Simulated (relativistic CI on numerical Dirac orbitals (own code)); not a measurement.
# Calculated levels, Md LXII

Calculated at this level of theory: Dirac-Coulomb-Breit CI, orbitals from a KLI potential per configuration, QED by a radiative potential, unscaled Slater integrals (own radial code, finite nucleus).

Configurations in the expansion (outside the closed core [Ar] 3d10): 4s²4p⁶4d⁴, 4s²4p⁶4d³4f, 4s²4p⁵4d⁵, 4s²4p⁵4d⁴4f, 4s4p⁶4d⁵, 4s4p⁶4d⁴4f, 4s²4p⁶4d²4f5s, 4s²4p⁶4d³5s, 4s²4p⁶4d³5p, 4s²4p⁶4d³5d, 4s²4p⁵4d⁴5s, 4s²4p⁶4d³5f, 4p⁶4d⁵4f, 4s²4p⁶4d²5s5p, 4s4p⁶4d³4f5s, 4s²4p⁶4d³6s, 4s²4p⁶4d³6p, 4s²4p⁶4d³6f, 4s²4p⁶4d³7p, 4p⁶4d⁶, 4p⁵4d⁷, 4p⁵4d⁶4f, 4s²4p⁶4d²5s², 4s²4p⁶4d4f5s², 4s²4p⁵4d²4f5s², 4s4p⁶4d²4f5s². Double excitations out of closed p, d and f shells are left out; levels of such configurations are missing from the list, as are those of other unlisted configurations, and high levels can miss mixing partners. These lack a partner that the ground configuration has and come out too high: 4s²4p⁵4d⁴5s.

The lowest level is 4s²4p⁶4d⁴ ³P0, with 61 % of that term; Hund's rules for 4s²4p⁶4d⁴ give ⁵D with J = 0, of which the calculation keeps J, while another term leads.

```csv
No.,Configuration,Term,J,E (Ry),%,Next component (%),Lifetime (s)
1,4s²4p⁶4d⁴,³P,0,0.0000,61,22 ⁵D,
2,4s²4p⁶4d⁴,⁵D,1,6.4395,53,47 ³P,1.24e-07
3,4s²4p⁶4d⁴,³F,4,7.0126,27,27 ¹G,
4,4s²4p⁶4d⁴,⁵D,2,7.2123,23,21 ¹D,4.82e-05
5,4s²4p⁶4d⁴,³F,3,7.3337,32,20 ³G,3.27e-03
6,4s²4p⁶4d⁴,⁵D,2,13.2742,61,15 ³P,7.60e-08
7,4s²4p⁶4d⁴,⁵D,0,13.3154,67,25 ¹S,5.86e-08
8,4s²4p⁶4d⁴,³H,4,13.4538,40,31 ⁵D,1.23e-07
9,4s²4p⁶4d⁴,⁵D,3,13.5318,47,26 ³G,1.24e-07
10,4s²4p⁶4d⁴,³H,5,13.6963,65,34 ³G,2.61e-07
11,4s²4p⁶4d⁴,¹I,6,13.8474,57,43 ³H,2.87e-04
12,4s²4p⁶4d⁴,³D,1,13.9869,47,37 ³P,1.41e-07
13,4s²4p⁶4d⁴,³F,3,14.0732,45,24 ³G,2.04e-07
14,4s²4p⁶4d⁴,³G,4,14.1480,50,42 ¹G,6.62e-07
15,4s²4p⁶4d⁴,³F,2,14.2411,34,29 ³P,4.22e-07
16,4s²4p⁶4d⁴,³F,2,14.8761,54,28 ³P,1.27e-07
17,4s²4p⁶4d⁴,³F,4,15.0681,64,31 ¹G,4.61e-07
18,4s²4p⁶4d⁴,¹D,2,15.7392,54,21 ³P,2.52e-06
19,4s²4p⁶4d⁴,¹S,0,16.6292,59,40 ³P,5.75e-07
20,4s²4p⁶4d⁴,⁵D,4,20.3349,44,23 ³H,6.45e-08
21,4s²4p⁶4d⁴,⁵D,3,20.3903,38,38 ³F,5.83e-08
22,4s²4p⁶4d⁴,³D,1,20.6526,42,30 ³P,4.89e-08
23,4s²4p⁶4d⁴,³G,5,20.7078,65,34 ³H,1.15e-07
24,4s²4p⁶4d⁴,³H,6,20.7301,57,43 ¹I,1.41e-07
25,4s²4p⁶4d⁴,³F,2,21.1185,45,34 ³P,7.74e-08
26,4s²4p⁶4d⁴,³D,3,21.1959,36,28 ¹F,1.01e-07
27,4s²4p⁶4d⁴,¹S,0,21.5212,62,32 ³P,1.31e-07
28,4s²4p⁶4d⁴,³P,1,21.9138,85,11 ³D,8.45e-08
29,4s²4p⁶4d⁴,³F,3,21.9216,62,33 ¹F,1.15e-07
30,4s²4p⁶4d⁴,¹G,4,21.9471,60,25 ³F,1.17e-07
31,4s²4p⁶4d⁴,¹D,2,22.0904,50,27 ³P,1.21e-07
32,4s²4p⁵4d⁵,³F°,4,26.7058,30,26 ⁵D°,4.09e-11
33,4s²4p⁵4d⁵,³P°,2,27.0054,23,18 ³D°,3.84e-11
34,4s²4p⁵4d⁵,³D°,3,27.5891,30,17 ⁵P°,3.66e-11
35,4s²4p⁶4d⁴,³F,4,27.7430,45,20 ¹G,4.89e-08
36,4s²4p⁵4d⁵,³D°,1,28.0228,26,14 ³P°,1.90e-12
37,4s²4p⁶4d⁴,¹D,2,28.1926,28,27 ³P,4.81e-08
38,4s²4p⁶4d⁴,³P,0,29.3740,59,37 ¹S,4.26e-08
39,4s²4p⁶4d³4f,³H°,4,29.7303,41,29 ⁵I°,1.52e-10
40,4s²4p⁶4d³4f,³F°,2,30.0060,38,17 ³D°,1.75e-10
41,4s²4p⁶4d³4f,³G°,3,30.5575,39,22 ⁵H°,1.74e-10
42,4s²4p⁶4d³4f,³P°,2,32.1872,18,16 ³D°,9.06e-12
43,4s²4p⁶4d³4f,³H°,5,32.4840,22,16 ³G°,1.10e-11
44,4s²4p⁶4d³4f,³F°,3,32.7105,17,15 ³D°,1.37e-11
45,4s²4p⁵4d⁵,⁷P°,4,32.7241,13,12 4s²4p⁶4d³4f ³G°,2.65e-11
```

Energies count from the lowest computed level; ° marks odd parity; lifetimes are radiative, by E1, M1, E2, M2, E3 decay to levels of this space only; some are left blank where a channel outside the calculation adds to the decay or the decay crosses a small, uncertain gap.

The mean weight of the leading LS term, summed over parents, in these 45 levels is 45 %, and that of the leading jj configuration (from the same eigenvectors) 95 %, so jj coupling describes them better and the LS labels are nominal.

At this charge energies of transitions that change n are usually good to better than 1 %, and those within a shell (Δn = 0) to a few per cent.

LS names give the leading component of a level, which can be under half, so a name can repeat, a term be missing and a line seem to break the LS rules.

Timing: the calculation behind this needed 19 s on one thread of Arm Neoverse N1. The host was shared with other jobs, which can slow a run.
